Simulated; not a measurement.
Total energies of CH3F2ISn (`[CH3][Sn]([F])([F])[I]`).

```xyz
8

C     0.3841    0.1275   -1.1821
Sn   -0.2108   -0.1013    0.8315
F     0.2749   -1.8396    1.4500
F     0.8365    1.0424    1.9432
I    -2.7410    0.2795    1.4873
H    -0.1710   -0.5800   -1.7955
H     1.4526   -0.0767   -1.2375
H     0.1747    1.1483   -1.4969
```

Charge 0, multiplicity 1. Correlated methods include outer-core shells of I, Sn, which these sets cover unevenly. Sn, I: def2 effective core potential. The geometry is a stationary point of PBE0-D4/def2-TZVP. Basis def2-TZVPP, the Gaussian-basis code of the program.

RPA on PBE orbitals: Hartree–Fock energy of these orbitals -748.66013 Eh, correlation -2.09182 Eh (frozen core).

| functional | energy without D4 (Eh) | D4 term (kJ/mol) |
| --- | --- | --- |
| LDA (SPW92) | -749.43841 | – |
| PBE | -751.57893 | -19.5 |
| revPBE | -751.84174 | -46.1 |
| BLYP | -751.69349 | -40.5 |
| r2SCAN | -751.93276 | -4.6 |
| B97M-V | -751.75399 | – |
| PBE0 | -751.61690 | -16.9 |
| B3LYP | -752.00765 | -31.8 |
| r2SCANh | -751.89707 | -5.1 |
| r2SCAN0 | -751.84528 | -5.7 |
| HSE06 (plane-wave form) | -751.60334 | -16.1 |
| BHLYP | -751.61950 | -29.9 |
| CAM-B3LYP | -751.75859 | -17.8 |
| LC-ωPBE | -751.77893 | – |
| ωB97X-V | -751.73002 | – |
| ωB97M-V | -751.70264 | – |
| B2PLYP | -751.32207 | – |
| PBE-QIDH | -751.24220 | – |

B3LYP takes the VWN-RPA correlation (the form of Gaussian; ORCA's B3LYP/G). HSE06 is the plane-wave form, built on full-range PBE exchange. The double hybrids freeze the cores in their second-order part.

LC-ωPBE has ω = 0.4 bohr⁻¹.

Wall times of runs on this molecule (8 atoms): PBE0-D4/def2-TZVPP single point, 3.1 s; wB97X-V/def2-TZVPP single point, 8 s; B97M-V/def2-TZVPP single point, 9.5 s; wB97M-V/def2-TZVPP single point, 12 s; PBE0-D4/def2-TZVP relaxation, 30 s; PBE0-D4/def2-TZVP vibrational analysis, 2.1 min. They ran on 4 threads of Arm Neoverse V2. The hosts were shared, and the program was a development build.
